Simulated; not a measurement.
Effect of the nuclear size on the thorium ion Th+, [Rn] 6d1 7s2. All-electron calculation, Dirac Kohn-Sham, PBE, spin-unpolarised, spherical densities, finite nucleus; open shells fill j = l - 1/2 first; Fermi nuclear charge, rms radius 5.7848 fm. Program: a radial shooting solver on a logarithmic mesh with Libxc functionals. The rms radius is varied about that value; shifts are against it.

| rms radius (fm) | total energy shift (eV) | density at nucleus (e/bohr^3) | 1s1/2 shift (meV) | 2s1/2 shift (meV) | 6s1/2 shift (meV) | 6p1/2 shift (meV) | 7s1/2 shift (meV) | 6d3/2 shift (meV) | 7p1/2 (empty) shift (meV) |
|---|---|---|---|---|---|---|---|---|---|
| 4.703 | -104 | 5.831e+06 | -40600 | -6690 | -18.0 | 1.97 | -2.10 | 1.98 | 0.824 |
| 5.2121 | -56.4 | 5.517e+06 | -22000 | -3620 | -9.74 | 1.07 | -1.14 | 1.07 | 0.446 |
| 5.7848 | 0 | 5.217e+06 | 0.000 | 0.000 | 0.000 | 0.000 | 0.000 | 0.000 | 0.000 |
| 6.2534 | 48.2 | 5.003e+06 | 18800 | 3090 | 8.31 | -0.907 | 0.970 | -0.914 | -0.380 |
| 7.017 | 130 | 4.701e+06 | 50700 | 8360 | 22.5 | -2.45 | 2.62 | -2.47 | -1.03 |

Slopes of the eigenvalues against <r^2> in GHz/fm^2, as finite differences over the two radii next to the reference (eigenvalue slopes, not the field-shift constants of lines): 1s1/2 825000, 2s1/2 136000, 6s1/2 366, 6p1/2 -40.0, 7s1/2 42.7, 6d3/2 -40.2, 7p1/2 (empty) -16.7.

Cost: 5 timed runs behind this took 0.23 s of wall time each, on one thread (processor not recorded).
